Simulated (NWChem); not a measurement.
```csv
,SMILES,formula,geometry optimised at
A,[Br][BeH],BeHBr,B3LYP/6-31G* (spherical d)
B,N[TeH],NH3Te,PBE0/def2-SVP
C,[OH][BiH][OH],BiH3O2,PBE-D3(BJ)/def2-SVP
D,[F][Hf](=[S])[Cl],HfSClF,PBE0/def2-SVP
```

Task: Rank by dipole moment, lowest first, as NWChem gives it at B3LYP/def2-SVP; def2 core potentials past Kr. Flexible species stand in one conformer each, which need not be the lowest.

Result: A (0.15 D), B (1.44 D), C (2.36 D), D (4.74 D)
